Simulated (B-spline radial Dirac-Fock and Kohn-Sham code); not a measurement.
## Auger decay of the N7 hole in Ac⁵⁺

System: Ac⁵⁺, [Xe] 4f14 5d10 6s2 6p4.

Input file task.json (cfg lists n, l and occupation; rrms is the nuclear radius in fm):

```json
{"items": [{
  "Z": 89,
  "q": 5,
  "cfg": [[1, 0, 2], [2, 0, 2], [2, 1, 6], [3, 0, 2], [3, 1, 6], [3, 2, 10], [4, 0, 2], [4, 1, 6], [4, 2, 10], [4, 3, 14], [5, 0, 2], [5, 1, 6], [5, 2, 10], [6, 0, 2], [6, 1, 4]],
  "A": 227,
  "rrms": 5.6697,
  "do": ["binding", "quiet", "decay"],
  "holes": ["K", "L1", "L2", "L3", "M1", "M2", "M3", "M4", "M5", "N1", "N2", "N3", "N4", "N5", "N6", "N7"]
}]}
```

Run with: `python xray_run.py task.json out`

The computed values come from a radial finite-basis atomic code: independent-particle radiative and Coulomb Auger rates from relativistic LDA hole-state orbitals, with Dirac-Fock energies. Kinetic energies are configuration averages from the vacuum level; the two-hole energies are estimated from single-hole states.

```
transition  kinetic energy (eV)  width (meV)  share (%)
   N7-O2P3                 9.30        0.792        1.3
   N7-O3P1                    –         5.77        9.1
   N7-O3P2                    –         1.46        2.3
   N7-O3P3                    –         5.14        8.1
   N7-O4O4                62.60         1.62        2.6
   N7-O4O5                68.77         17.8       28.2
   N7-O5O5                75.38         17.0       27.0
   N7-O4P1                115.6        0.582        0.9
   N7-O5P1                121.9         1.72        2.7
   N7-O4P2                135.2        0.431        0.7
   N7-O5P2                141.3         1.26        2.0
   N7-O4P3                143.9         2.78        4.4
   N7-O5P3                150.2         6.19        9.8
   N7-P1P3                194.9        0.275        0.4
```

A dash stands for an energy that rests on an unreliable hole state.

The listed channels hold 100 % of the non-radiative rate. Summed by principal shells, of 0.0631 eV in all: NOO 57.8 %, NOP 41.4 %, NPP 0.9 %.
